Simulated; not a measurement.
A structure drawn as `[CH3][AlH][CH]=O`, with this starting geometry:

Cartesian coordinates in Å:
```
C 0.519 -1.395 0.159
Al 0.085 0.429 0.648
C -0.896 1.531 -0.613
O -1.356 1.087 -1.694
H 1.475 -1.499 -0.385
H -0.318 -1.878 -0.478
H 0.592 -2.049 1.071
H 0.930 1.144 1.773
H -1.031 2.629 -0.481
```

Charge 0, multiplicity 1.

Task: Does it keep its bonds when the program relaxes it at PBE-D4/def2-SVP and then PBE0-D4/def2-TZVP?

Result: Yes, every drawn bond is still there and no new one forms.

Task: Give the relaxed structure. (An estimate is asked.)

Result: the program gave:
Z-matrix (Å, degrees):
```
C
Al 1 1.941
H 1 1.095 2 110.9
H 1 1.092 2 111.3 3 -120.4
H 1 1.095 2 111.5 3 118.4
C 2 2.033 1 116.8 3 116.2
H 2 1.592 1 124.0 3 -64.0
O 6 1.213 2 118.0 1 4.0
H 6 1.121 2 124.5 1 -176.4
```
All modes are real.

Atoms count as bonded under 1.1 times the sum of their covalent radii (H–H under 0.85 Å, pairs among N, O and F under 1.55 Å), and a drawn bond as lost past 1.3 times.

Wall times of runs on this molecule (9 atoms): PBE0-D4/def2-SVP single point, 1.2 s; PBE0-D4/def2-TZVP relaxation, 34 s; PBE0-D4/def2-TZVP vibrational analysis, 2.2 min. They ran on 2 threads of Arm Neoverse V1. The hosts were shared, so the times are rough. The program was a development build.
